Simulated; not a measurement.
Reactions of FH6HfN3 (`[NH2][Hf]([NH2])([NH2])[F]`).

Calculated with an electronic-structure code (gas phase, PBE0-D4/def2-TZVP geometries, no zero-point term in ΔE). CCSD(T)/CBS is the MP2 limit (def2-TZVPP, def2-QZVPP) plus CCSD(T) − MP2 in def2-TZVPP, frozen cores. This one scheme is used for every species. Functionals use def2-TZVPP. def2 core potentials past Kr. For As, Hf, In, Nb outer-core shells are correlated without core-valence functions, which leaves a few kJ/mol of doubt a bond. Scalar relativity is left out up to krypton. One conformer a species, not always the lowest.

```
                                                                                                                 reaction  r2SCAN-D4 (kJ/mol)  ωB97X-V (kJ/mol)  PBE-D4 (kJ/mol)  CCSD/CBS(def2) (kJ/mol)
                                     `[NH2][Hf]([NH2])([NH2])[F]` + `CN[AsH]O` → `[NH2][Hf]([NH2])([OH])[F]` + `CN[AsH]N`                 -31               -33              -29                      -33
                                    `[NH2][Hf]([NH2])([NH2])[F]` + `CC[Si]N` → `[NH2][Hf]([NH2])([NH2])[NH2]` + `CC[Si]F`                  87                81               86                       72
                    `[NH2][Hf]([NH2])([NH2])[F]` + `C[N](C)[InH][OH]` → `C[N](C)[Hf]([NH2])([NH2])[F]` + `[NH2][InH][OH]`                  -5                -4               -5                       -1
                                                   `[NH2][Hf]([NH2])([NH2])[F]` + H₂O → `[NH2][Hf]([NH2])([OH])[F]` + NH₃                 -71               -72              -66                      -66
                                        `[NH2][Hf]([NH2])([NH2])[F]` + `ClC1CO1` → `[NH2][Hf]([NH2])([F])[Cl]` + `NC1CO1`                -125              -125             -118                     -122
`[NH2][Hf]([NH2])([NH2])[F]` + `[NH]=[Nb]([NH2])([Cl])[Cl]` → `[NH2][Hf]([NH2])([F])[Cl]` + `[NH]=[Nb]([NH2])([NH2])[Cl]`                 -25               -26              -23                      -23
`[NH2][Hf]([NH2])([NH2])[F]` + `C[N](C)[Hf]([F])([Cl])[Cl]` → `C[N](C)[Hf]([NH2])([NH2])[F]` + `[NH2][Hf]([F])([Cl])[Cl]`                   9                 9                8                       10
              `[NH2][Hf]([NH2])([NH2])[F]` + `C[CH2][In]([F])[Cl]` → `[NH2][Hf]([NH2])([F])[F]` + `C[CH2][In]([NH2])[Cl]`                 -66               -68              -65                      -66
```

(1) Give the CCSD(T)/CBS values in the same order. (Estimate.)

Largest T1 diagnostic: 0.020, for `[NH]=[Nb]([NH2])([NH2])[Cl]`.

Results:

(1) The calculation gave: -31, 74, -2, -65, -120, -21, 10, -66 kJ/mol.

Wall-clock times of runs on species here (3 to 17 atoms): PBE-D4/def2-TZVPP single point (22 runs), 0.25 to 18 s each on 2 to 4 threads, plus one NVIDIA H100 GPU for 4 of the runs; CCSD(T)/def2-QZVPP single point (3 runs), 1.4 to 10 s each on 2 threads, plus one NVIDIA H100 GPU for one of the runs; MP2/def2-QZVPP single point (19 runs), 3.2 to 43 s each on 2 to 4 threads, plus one NVIDIA H100 GPU for 6 of the runs; PBE0-D4/def2-TZVP vibrational analysis (19 runs), 0.8 s to 5.2 min each on 2 to 4 threads, plus one NVIDIA H100 GPU for 3 of the runs. They ran on various AMD EPYC, Arm Neoverse and Intel Xeon processors (where recorded). Some hosts and some GPUs were shared, so the times are rough. The program was a development build.
